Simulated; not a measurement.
Consider the ligand exchange at a B–C bond: `CB(O)C=O` + NH₃ → `NB(O)C=O` + CH₄.

Gas-phase electronic energies from the program, PBE0-D4/def2-TZVP geometries. CCSD(T)/CBS is the MP2 limit (def2-TZVPP, def2-QZVPP) plus CCSD(T) − MP2 in def2-TZVPP, frozen cores. This one scheme is used for every species. DFT in def2-TZVPP. B3LYP here is the variant with VWN-RPA as its local correlation; programs differ in this. HSE06 is defined as in plane-wave codes. Each species was taken in one conformer, which may not be the lowest.

`CB(O)C=O`:

Cartesian coordinates in Å:
```
C -0.773 -0.797 -0.908
B 0.154 0.227 -0.194
O 0.814 1.196 -0.852
C 0.422 0.248 1.405
O 1.162 1.093 1.863
H -0.472 -1.824 -0.671
H -0.790 -0.678 -1.992
H -1.799 -0.701 -0.534
H 1.328 1.720 -0.216
H -0.046 -0.484 2.100
```

NH₃:

Cartesian coordinates in Å:
```
N 0.065 -0.214 0.172
H 0.824 0.452 0.099
H -0.141 -0.535 -0.766
H -0.748 0.296 0.496
```

`NB(O)C=O`:

```xyz
9

N    -0.067    1.122   -0.576
B     0.020   -0.223   -0.222
O     0.110   -1.293   -1.066
C     0.013   -0.549    1.349
O    -0.065    0.324    2.184
H    -0.076    1.499   -1.507
H    -0.129    1.809    0.159
H     0.112   -1.078   -2.001
H     0.083   -1.611    1.682
```

CH₄:

Cartesian coordinates in Å:
```
C 0.000 0.000 0.000
H -1.064 -0.066 -0.224
H 0.140 0.517 0.949
H 0.505 0.552 -0.792
H 0.419 -1.003 0.068
```

```csv
level,ΔE (kcal/mol)
B3LYP-D4,-26.2
HSE06-D4,-24.9
r2SCAN,-25.6
LC-ωPBE,-25.0
RPA@PBE/def2-TZVPP,-23.8
MP2/def2-TZVPP,-25.1
CCSD(T)/def2-TZVPP,-24.6
CCSD/CBS(def2),-24.7
```

Q: What does CCSD(T)/CBS give? (Best estimate.)

A: The calculation gave: -24.4 kcal/mol. The listed levels differ from it by -1.8, -0.5, -1.2, -0.6, 0.6, -0.7, -0.2, -0.3 kcal/mol.

Largest T1 diagnostic among the species: 0.015.

In def2-TZVPP, CCSD(T) changes the Hartree–Fock value by +2.9 kcal/mol (the triples alone add +0.3 kcal/mol) and MP2 changes it by +2.4 kcal/mol. At CCSD(T), def2-SVP lies −2.9 kcal/mol from the extrapolated value and def2-TZVPP −0.3 kcal/mol. Leaving LDA and LC-ωPBE aside and taking each functional with its dispersion term where it has one, the values, not all of them listed here, spread over 2.2 kcal/mol, from BHLYP-D4 to revPBE-D4. LDA lies −0.8 kcal/mol from PBE without D4.

CCSD(T)/CBS has its own doubt, a few kJ/mol and more with outer-core shells, so smaller differences from it don't rank the levels.

Wall-clock times of runs on species here (4 to 10 atoms): revPBE-D4/def2-TZVPP single point (4 runs), 0.25 to 2.3 s each on 2 to 4 threads; PBE-D4/def2-TZVPP single point (4 runs), 0.3 to 2.9 s each on 2 to 4 threads; B3LYP-D4/def2-TZVPP single point (4 runs), 0.4 to 5.5 s each on 2 to 4 threads; CCSD(T)/def2-QZVPP single point (2 runs), 4.8 to 10 s each on 2 threads; MP2/def2-QZVPP single point (2 runs), 22 to 28 s each on 2 to 4 threads; PBE0-D4/def2-TZVP vibrational analysis (4 runs), 1.7 s to 2.6 min each on 2 to 4 threads. They ran on AMD EPYC 7R13 or Arm Neoverse V2 (where recorded). Some hosts were shared, so the times are rough. The program was a development build.
